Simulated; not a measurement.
Fm+, configuration [Rn] 5f12 7s1.

Calculated with a radial shooting solver on a logarithmic mesh with Libxc functionals: Dirac Kohn-Sham, PW91, spin-unpolarised, spherical densities, finite nucleus; open shells fill j = l - 1/2 first; Fermi nuclear charge, rms radius 5.89 fm (estimated from 0.836 A^(1/3) + 0.57 fm).

Energy parts (eV):
part                       energy
total                  -949230.79
kinetic                1221632.83
electron-nucleus      -2504854.20
Hartree                 349321.68
exchange-correlation    -15331.11

Orbitals (lengths in bohr, moments of r in powers of bohr; r(90%) holds 90 % of the orbital's charge):
| orbital | occ. | eigenvalue (eV) | <1/r> | <r^2> | <r> | r(90%) |
|---|---|---|---|---|---|---|
| 1s1/2 | 2 | -142152.8 | 143.4 | 0.0002052 | 0.01201 | 0.0225 |
| 2s1/2 | 2 | -27434.22 | 37.02 | 0.002977 | 0.04948 | 0.0789 |
| 2p1/2 | 2 | -26575.55 | 37.10 | 0.002004 | 0.03950 | 0.0677 |
| 2p3/2 | 4 | -20728.11 | 25.12 | 0.003159 | 0.05089 | 0.0828 |
| 3s1/2 | 2 | -7107.739 | 13.32 | 0.01934 | 0.1294 | 0.192 |
| 3p1/2 | 2 | -6705.056 | 13.26 | 0.01718 | 0.1208 | 0.184 |
| 3p3/2 | 4 | -5328.611 | 10.07 | 0.02321 | 0.1412 | 0.212 |
| 3d3/2 | 4 | -4693.102 | 9.978 | 0.01722 | 0.1211 | 0.188 |
| 3d5/2 | 6 | -4428.604 | 9.397 | 0.01880 | 0.1270 | 0.196 |
| 4s1/2 | 2 | -1898.551 | 5.717 | 0.08818 | 0.2792 | 0.400 |
| 4p1/2 | 2 | -1710.328 | 5.614 | 0.08688 | 0.2760 | 0.400 |
| 4p3/2 | 4 | -1336.674 | 4.524 | 0.1126 | 0.3147 | 0.454 |
| 4d3/2 | 4 | -1038.985 | 4.352 | 0.1096 | 0.3084 | 0.456 |
| 4d5/2 | 6 | -972.6431 | 4.147 | 0.1173 | 0.3195 | 0.471 |
| 4f5/2 | 6 | -580.3336 | 3.909 | 0.1062 | 0.3022 | 0.464 |
| 4f7/2 | 8 | -561.9085 | 3.832 | 0.1098 | 0.3075 | 0.471 |
| 5s1/2 | 2 | -440.0659 | 2.596 | 0.3604 | 0.5676 | 0.800 |
| 5p1/2 | 2 | -362.1097 | 2.486 | 0.3836 | 0.5842 | 0.830 |
| 5p3/2 | 4 | -265.3486 | 2.067 | 0.4979 | 0.6658 | 0.946 |
| 5d3/2 | 4 | -151.1168 | 1.847 | 0.6025 | 0.7282 | 1.06 |
| 5d5/2 | 6 | -136.8165 | 1.764 | 0.6498 | 0.7562 | 1.10 |
| 5f5/2 | 6 | -12.7118 | 1.229 | 1.504 | 1.100 | 1.78 |
| 5f7/2 | 6 | -10.7548 | 1.185 | 1.654 | 1.146 | 1.87 |
| 6s1/2 | 2 | -66.2768 | 1.074 | 1.768 | 1.257 | 1.79 |
| 6p1/2 | 2 | -43.1864 | 0.9499 | 2.219 | 1.402 | 2.03 |
| 6p3/2 | 4 | -28.5738 | 0.7632 | 3.232 | 1.690 | 2.47 |
| 7s1/2 | 1 | -9.5870 | 0.3582 | 13.79 | 3.499 | 5.11 |

The highest occupied level is 7s1/2 at -9.587 eV. The electron density at the nucleus is 1.218e+07 e/bohr^3. The density falls to 0.001 e/bohr^3 at r = 4.35 bohr.

Time and hardware: the run behind this took 0.28 s of wall time on one thread of Arm Neoverse N1. The host was shared, so the time is rough.
